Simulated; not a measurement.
Reactions of `O[SiH2]S[SiH3]`.

Gas-phase electronic energies from the program, PBE0-D4/def2-TZVP geometries. CCSD(T)/CBS is the MP2 limit (def2-TZVPP, def2-QZVPP) plus CCSD(T) − MP2 in def2-TZVPP, frozen cores. This one scheme is used for every species. Functionals use def2-TZVPP. B3LYP here is the variant with VWN-RPA as its local correlation; programs differ in this. No spin–orbit coupling; open shells (•) take unrestricted orbitals. Elements past krypton have def2 core potentials. For Te outer-core shells are correlated without core-valence functions, which leaves a few kJ/mol of doubt a bond. One conformer a species, not always the lowest.

```csv
reaction,CCSD/CBS(def2) (kcal/mol),B3LYP-D4 (kcal/mol),CCSD(T)/CBS(def2) (kcal/mol)
`O[SiH2]S[SiH3]` → `[SiH3][S]`• + `O[SiH2]`•,95.0,91.1,97.6
`O[SiH2]S[SiH3]` + `BO` → `BO[SiH2]S[SiH3]` + H₂O,1.2,1.9,1.2
`O[SiH2]S[SiH3]` + `CB[Te]C` → `C[Te][SiH2]O` + `CBS[SiH3]`,1.1,0.4,1.6
`O[SiH2]S[SiH3]` + `[CH3][AlH][OH]` → `[CH3][AlH][O][SiH2]O` + `[SiH3]S`,-14.9,-14.2,-13.7
`O[SiH2]S[SiH3]` → `[SiH3]O[SiH2]S`,-10.7,-10.7,-9.8
`O[SiH2]S[SiH3]` + H–F → `F[SiH2]S[SiH3]` + H₂O,-9.4,-9.3,-9.1
`O[SiH2]S[SiH3]` + `N[Si](N)(F)Cl` → `N[SiH](O)S[SiH3]` + `N[SiH](F)Cl`,2.4,2.5,2.3
`O[SiH2]S[SiH3]` + `C#CC1[SiH2]S1` → `C#C[SiH2]S[SiH3]` + `OC1[SiH2]S1`,32.1,31.5,31.6
`O[SiH2]S[SiH3]` → `O[SiH2][SiH2]S`,19.3,18.1,19.3
`O[SiH2]S[SiH3]` + `OCS` → `OCS[SiH3]` + `O[SiH2]S`,0.4,-0.2,0.2
```

Largest T1 diagnostic: 0.015, for `O[SiH2]`•.

Wall times of runs on species here (2 to 12 atoms): PBE0-D4/def2-TZVPP single point (25 runs), 0.15 to 9 s each; PBE0-D4/def2-TZVP vibrational analysis (20 runs), 0.8 s to 8.5 min each. They ran on 2 to 4 threads of various AMD EPYC, Arm Neoverse and Intel Xeon processors (where recorded). Some hosts were shared with other jobs. The program was a development build.
